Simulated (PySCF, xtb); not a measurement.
C3H5FOSi, SMILES C([Si@@H](O)C#C)F.

GFN2-xTB (xtb) at its own geometry gives an orbital gap of 5.08 eV and a dipole moment of 3.38 D.

The structure is a stationary point at PBE0-D3(BJ)/def2-SVP. The structure was generated by enumeration; whether it is a known compound was not checked. One conformer was computed; it need not be the lowest.

What does CAM-B3LYP/def2-TZVP (PySCF) give? (Estimate from the structure and the level; the computed values follow.)

gap 9.90 eV (levels -9.56 and 0.34 eV), dipole 2.21 D.
